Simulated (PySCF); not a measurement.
Input for PySCF:
```python
from pyscf import gto, scf, ci

mol = gto.M(
    atom='''
C    -0.12204909   -0.00422136    0.64509125
F    -0.02347795    1.13289904   -0.27210005
F     0.00314120   -1.13074558   -0.28187669
H     0.91532526    0.00594698    1.11524321
''',
    basis='pcseg-1',
    charge=-1,
    verbose=4,
)

mf = scf.RHF(mol)
mf.kernel()

myci = ci.CISD(mf)
myci.kernel()
print('E(CISD) = %.10f' % myci.e_tot)
```

**Question.** What does this run give for the SCF-reference HOMO-LUMO gap, SCF-reference Mulliken (on the basis functions themselves) charges in atom order, total energy, number of basis functions, nuclear repulsion energy?

**Answer.** 
| Quantity | Value |
|---|---|
| SCF-reference HOMO-LUMO gap | 12.98 eV |
| SCF-reference Mulliken (on the basis functions themselves) charges in atom order | C1 0.21, F2 -0.57, F3 -0.57, H4 -0.06 |
| total energy | -237.6394 Eh |
| number of basis functions | 47 |
| nuclear repulsion energy | 65.4709 Eh |
